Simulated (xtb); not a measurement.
Input for xtb:
```
$ xtb mol.xyz --gfn 1 --alpb chcl3 --json

# file mol.xyz
3

Se     0.00136488     0.00124916     0.68646471
Cl     1.04133364     1.25945705    -0.69083200
Cl    -1.04406340    -1.26195537    -0.68209743
```

Task: Estimate the dipole moment that GFN1-xTB with ALPB(chcl3) (xtb) returns for this input.

Result: 2.14 D

Task: Give the partial charges in atom order at the level GFN1-xTB with ALPB(chcl3).

Result: Se1 0.22, Cl2 -0.11, Cl3 -0.11

Task: What is the computed HOMO-LUMO gap (GFN1-xTB with ALPB(chcl3))?

Result: 3.02 eV
